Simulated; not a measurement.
Species: Ds I. Configuration: [Rn] 5f14 6d9 7s1 (a chosen configuration; the ground configuration is not known). Method: scalar-relativistic Kohn-Sham, r2SCAN, spin-unpolarised, spherical densities, finite nucleus; meta-GGA in the generalised Kohn-Sham scheme; Fermi nuclear charge, rms radius 6.05 fm (estimated from 0.836 A^(1/3) + 0.57 fm); computed with a radial shooting solver on a logarithmic mesh with Libxc functionals. Some entries of the table are withheld. Estimate them.

orbital  occ.  eigenvalue (eV)  <1/r> (bohr^-1)  r(max) (bohr)
1s          2        -183101.6            178.5       0.005533
2s          2        -36979.84            42.19        0.03554
2p          6              (1)            30.61        0.03264
3s          2        -9873.715            15.11         0.1026
3p          6        -7504.781            11.97         0.1105
3d         10        -6005.223            10.80        0.09155
4s          2        -2793.952            6.605         0.2274
4p          6        -2025.417            5.433         0.2528
4d         10        -1451.995            4.863         0.2556
4f         14        -912.1990            4.502         0.2162
5s          2        -706.3499            3.100            (2)
5p          6        -454.1433            2.559         0.5190
5d         10        -247.0711            2.184            (3)
6s          2        -119.6974            1.392         0.9135
5f         14         -56.5108            1.731         0.6385
6p          6         -53.9359            1.063          1.110
7s          1          -8.0852           0.4836          2.223
6d          9          -5.8393           0.6778          1.489

Answer. 
(1) 2p eigenvalue (eV): -28144.67
(2) 5s r(max) (bohr): 0.4557
(3) 5d r(max) (bohr): 0.5713

The calculation behind this needed 0.18 s on one thread (processor not recorded).
